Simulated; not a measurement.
Reactions of CH$_{6}$B$_{2}$S (`BCBS`).

Gas-phase electronic energies from the program, PBE0-D4/def2-TZVP geometries. CCSD(T)/CBS is the MP2 limit (def2-TZVPP, def2-QZVPP) plus CCSD(T) − MP2 in def2-TZVPP, frozen cores. This one scheme is used for every species. DFT in def2-TZVPP. B3LYP here is the variant with VWN-RPA as its local correlation; programs differ in this. def2 core potentials past Kr. For Ge, Sn outer-core shells are correlated without core-valence functions, which leaves a few kJ/mol of doubt a bond. Scalar relativity is left out up to krypton. One conformer a species, not always the lowest.

```tsv
reaction	CCSD/CBS(def2) (eV)	ωB97M-V (eV)	PBE0-D4 (eV)	B3LYP-D4 (eV)
`BCBS` + CH₃NH₂ → `CNBS` + `BC`	-1.09	-1.10	-1.08	-1.13
`BCBS` + `F[SiH3]` → `BCB[SiH2]F` + H₂S	1.19	1.22	1.19	1.20
`BCBS` + `[NH2][AlH2]` → `B[NH][AlH2]` + `CBS`	-1.16	-1.17	-1.15	-1.19
`BCBS` + `Cl[SiH2][SnH3]` → `B[SiH](Cl)[SnH3]` + `CBS`	0.37	0.29	0.16	0.29
`BCBS` + H–F → `BCBF` + H₂S	-0.56	-0.61	-0.48	-0.60
`BCBS` + H₂ → `CBS` + BH₃	-0.04	0.03	0.06	0.01
`BCBS` + HCl → `BCBCl` + H₂S	-0.06	-0.07	-0.02	-0.05
`BCBS` + `C[NH][GeH2][SiH3]` → `CNBS` + `B[CH2][GeH2][SiH3]`	-1.18	-1.22	-1.23	-1.18
`BCBS` + H–F → `FBS` + `BC`	-1.12	-1.18	-1.09	-1.20
`BCBS` + `C#CCBCC` → `BCBCC#C` + `CCBS`	0.15	-0.04	-0.23	0.05
```

Give the CCSD(T)/CBS values in the same order. (Estimate.)

Computed: -1.08, 1.22, -1.15, 0.27, -0.51, 0.02, -0.04, -1.20, -1.08, 0.01 eV.

Largest T1 diagnostic: 0.016, for `BCBCC#C`.

Wall times of runs on species here (2 to 15 atoms): PBE0-D4/def2-TZVPP single point (24 runs), 0.05 to 16 s each; PBE0-D4/def2-TZVP vibrational analysis (21 runs), 0.15 s to 5.5 min each. They ran on 2 to 4 threads of various AMD EPYC, Arm Neoverse and Intel Xeon processors (where recorded). Some hosts were shared, so the times are rough. The program was a development build.
